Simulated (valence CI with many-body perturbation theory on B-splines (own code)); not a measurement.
Hyperfine factors and g values of Sg⁶⁶⁺

Method: configuration interaction combined with many-body perturbation theory (CI+MBPT): four valence electrons over a frozen Dirac-Fock core [Kr], a basis of 7 s, 7 p, 8 d, 6 f, 4 g, 1 h functions for each j, with the one-electron correlation potential Σ1, the two-electron term Σ2, the three-electron term Σ3, Breit, model QED; selected CI, second order for the rest, scaled by the run's own slope (own B-spline code, finite nucleus).

The last digits are not significant, and no measured levels were compared; by estimate large intervals hold to a few tenths of a per cent, small ones and those within an open d or f shell to about a per cent. Excitations out of the core, of the other parity, are not computed and may begin above about 231 eV (a cautious bound); beyond it only levels of the ground parity were kept, without lifetimes.

A/g_I is the dipole constant over the nuclear g factor μ/I (μ in nuclear magnetons, uniformly magnetised nucleus), B/Q the quadrupole constant per barn. Both hold the static response of the core; the bare values leave it out. Large factors of s and p1/2 electrons are usually good to 5 to 10 %; those of open d and f shells near neutrality can be off by tens of per cent, and small factors of p3/2, d and f electrons come from cancelling terms and can be off by a factor of two or in sign, in half-filled shells by more. B is blank for J = 1/2, where it vanishes, and for nearly pure S terms. Energies count from the lowest level. Levels with J = 0 are left out.

Levels are named by their leading jj configuration (3d3/2^4 stands for four electrons in 3d with j = 3/2), which in mixed levels can hold well under half, so a name can repeat and another be missing. Letters in brackets count levels of one name in rising energy.

```csv
Level,E (× 10³ cm⁻¹),g,A/g_I (MHz),A/g_I bare,B/Q (MHz/b),B/Q bare
(4d3/2^3 4d5/2) J=1,920.75,1.491,-18400,-13800,18800,17900
(4d3/2^3 4d5/2) J=4,986.42,1.045,71500,72300,-3720,-4990
(4d3/2^3 4d5/2) J=2,1007.3,1.163,47900,49700,92300,89300
(4d3/2^3 4d5/2) J=3,1021.7,1.083,64600,65700,72000,69200
(4d3/2^2 4d5/2^2) J=2 [a],1883.4,1.355,5100,8370,37900,36600
(4d3/2^2 4d5/2^2) J=4 [a],1906.7,1.126,55700,57100,-38400,-38000
(4d3/2^2 4d5/2^2) J=3 [a],1914.9,1.195,40500,42500,13900,13300
(4d3/2^2 4d5/2^2) J=5,1934.6,1.080,63200,64300,59700,57200
(4d3/2^2 4d5/2^2) J=6,1953.0,1.060,68300,69200,77800,74500
(4d3/2^2 4d5/2^2) J=1,1963.8,1.012,80400,81000,16000,15300
(4d3/2^2 4d5/2^2) J=3 [b],1973.5,1.030,75800,76500,10100,9730
(4d3/2^2 4d5/2^2) J=4 [b],1983.3,1.030,73300,73900,-8870,-8010
(4d3/2^2 4d5/2^2) J=2 [b],1991.3,1.059,68100,68900,43900,42400
(4d3/2^2 4d5/2^2) J=2 [c],2056.5,0.948,92500,92500,-13900,-13700
(4d3/2^2 4d5/2^2) J=4 [c],2082.6,1.163,47800,49600,115000,111000
(4d3/2^2 4d5/2^2) J=2 [d],2154.5,1.070,67800,68800,-60000,-57700
(4d3/2 4d5/2^3) J=4 [a],2873.6,1.183,42500,44400,-80100,-77700
(4d3/2 4d5/2^3) J=3 [a],2877.7,1.243,27600,29900,12000,12100
(4d3/2 4d5/2^3) J=1 [a],2904.4,1.091,54800,55600,26100,24600
(4d3/2 4d5/2^3) J=5,2916.6,1.131,53800,55300,-50100,-48600
(4d3/2 4d5/2^3) J=6,2920.4,1.085,62100,63200,101000,97700
(4d3/2 4d5/2^3) J=2 [a],2956.1,1.044,72800,73600,54500,52000
(4d3/2 4d5/2^3) J=3 [b],2966.4,1.080,63500,64500,14900,15200
(4d3/2 4d5/2^3) J=1 [b],3041.8,1.364,10100,13700,-53100,-50900
(4d3/2 4d5/2^3) J=3 [c],3044.5,1.053,69000,69800,96700,92700
(4d3/2 4d5/2^3) J=4 [b],3046.3,1.050,69500,70300,95600,92800
(4d3/2 4d5/2^3) J=2 [b],3060.2,1.114,57200,58500,-129000,-124000
```

Run time: the calculation behind this took 44 s of wall time on one thread of Intel Xeon at 2.3 GHz. The host was shared with other jobs, which can slow a run.
